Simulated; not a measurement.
Species: neutral gallium. Configuration: [Ar] 3d10 4s2 4p1.

Calculated with a radial shooting solver on a logarithmic mesh with Libxc functionals: Dirac Kohn-Sham, BP86, spin-unpolarised, spherical densities, point nucleus; open shells are shared between the two j in proportion to 2j + 1.

Energy parts (eV):
total: -52914.900
kinetic: 53965.526
electron-nucleus: -127659.396
Hartree: 22850.171
exchange-correlation: -2071.202

Orbitals (lengths in bohr, moments of r in powers of bohr; r(max) is where P^2 peaks; r(90%) holds 90 % of the orbital's charge):
orbital      occ.  eigenvalue (eV)  r(90%)      <r>     <r^2>   r(max)
1s1/2           2        -10230.15  0.0868  0.04859  0.003177  0.03178
2s1/2           2        -1262.320   0.337   0.2176   0.05590   0.1825
2p1/2           2        -1117.429   0.308   0.1883   0.04355   0.1445
2p3/2           4        -1089.761   0.313   0.1918   0.04506   0.1474
3s1/2           2        -148.1615   0.976   0.6516    0.4906   0.5644
3p1/2           2        -101.3684    1.04   0.6718    0.5327   0.5612
3p3/2           4         -97.7378    1.05   0.6826    0.5500   0.5695
3d3/2           4         -19.5516    1.39   0.8070    0.8552   0.5312
3d5/2           6         -19.0897    1.41   0.8135    0.8698   0.5342
4s1/2           2          -9.1080    3.58    2.340     6.379    1.891
4p1/2    0.333333          -2.7966    5.33    3.338     13.43    2.503
4p3/2    0.666667          -2.6788    5.44    3.404     13.96    2.553

The highest occupied level is 4p3/2 at -2.679 eV. The density falls to 0.001 e/bohr^3 at r = 4.41 bohr. For comparison, the ionisation energy in NIST's Atomic Spectra Database is 5.999 eV (measured). In exact Kohn-Sham theory the highest level is minus the ionisation energy, but local and semilocal functionals leave it too shallow, through self-interaction and a potential that decays too fast; potentials with the right tail come closer. Summed over all electrons, <r^2> = 39.82 bohr^2, which gives a Langevin (diamagnetic) susceptibility term of -31.5 x 10^-6 cm^3/mol.

Beside tabulated values, note that spin-unpolarised runs miss the spin-polarisation part of the exchange energy of open shells.

Time and hardware: the run behind this took 0.08 s of wall time on one thread (processor not recorded).
